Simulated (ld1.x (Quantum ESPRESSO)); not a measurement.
## Reading a pseudo-wave (neptunium (Np))

Columns: radius, all-electron u(r) and pseudo u(r) of the 7s shell (level -4.48 eV) of neptunium in the configuration [Xe] 4f14 5d10 6s2 5f4 6p6 6d1 7s2 7p0; LDA (PZ), scalar-relativistic, TM scheme, ld1.x (Quantum ESPRESSO) 7.5.

```tsv
r (bohr)	all-electron	pseudo
0.185	-0.0600	0.0114
0.370	0.0360	0.0236
0.555	0.1736	0.0374
0.740	0.0011	0.0535
0.925	-0.1931	0.0731
1.110	-0.2767	0.0971
1.295	-0.2511	0.1266
1.480	-0.1565	0.1626
1.665	-0.0308	0.2056
1.850	0.1002	0.2553
2.035	0.2214	0.3104
2.220	0.3253	0.3683
2.405	0.4097	0.4252
2.590	0.4745	0.4770
2.775	0.5215	0.5198
2.960	0.5530	0.5512
3.145	0.5712	0.5704
3.330	0.5785	0.5784
3.515	0.5770	0.5770
3.700	0.5683	0.5683
3.885	0.5541	0.5541
4.070	0.5358	0.5358
4.255	0.5143	0.5143
4.440	0.4906	0.4906
4.625	0.4655	0.4655
4.810	0.4397	0.4397
```

**Question.** How many radial nodes do the two functions have?

**Answer.** The all-electron 7s function has n − l − 1 = 6 (the table is too coarse to show those close to the nucleus); the pseudo-wave has 0, since the states of the same l below it are removed with the core.

**Question.** At about which radius was the pseudo-wave matched?

**Answer.** 3.70 bohr. The columns agree to 0.0005 from 3.33 bohr on; several derivatives are matched, so the curves merge somewhat inside the radius.

**Question.** Where does each function peak?

**Answer.** Outermost all-electron maximum near 3.33 bohr, pseudo maximum near 3.33 bohr (to the table’s step).

**Question.** Is the pseudo-wave norm-conserving?

**Answer.** Yes: the TM scheme keeps the norm inside the radius equal to the all-electron one, which fixes the energy derivative of the logarithmic derivative at the level.

Run time: the calculation behind this took 3 s (wall time) on one thread (processor not recorded).
